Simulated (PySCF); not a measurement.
Cl2Pb (SMILES [Cl][Pb][Cl]), singlet, geometry from GFN2-xTB (such geometries of metal compounds can be far from the true shape) (core potentials on Pb).

Input for PySCF:
```python
from pyscf import gto, scf, dft

mol = gto.Mole()
mol.atom = '''
    Pb    0.00765115   -0.01117216    0.46344358
    Cl    1.26191218    1.44651416   -1.10463352
    Cl   -1.29881774   -1.39262489   -1.13080023
'''
mol.basis = 'def2-svp'
mol.ecp = {'Pb': 'def2-svp'}
mol.verbose = 4
mol.build()

mf = dft.RKS(mol)
mf.xc = 'b3lyp'
mf.kernel()
mf.analyze()
```

Task: Give the dipole moment at the level B3LYP/def2-SVP in PySCF.

Result: 4.22 D

Task: Estimate the HOMO-LUMO gap that B3LYP/def2-SVP returns for this input.

Result: 4.44 eV

Task: Predict the nuclear repulsion energy from B3LYP/def2-SVP.

Result: 199.5211 Eh

Task: Estimate the HOMO energy that B3LYP/def2-SVP returns for this input.

Result: -7.68 eV

Task: Give the total energy at the level B3LYP/def2-SVP.

Result: -1113.1874 Eh

Task: What is the computed number of basis functions (B3LYP/def2-SVP)?

Result: 62
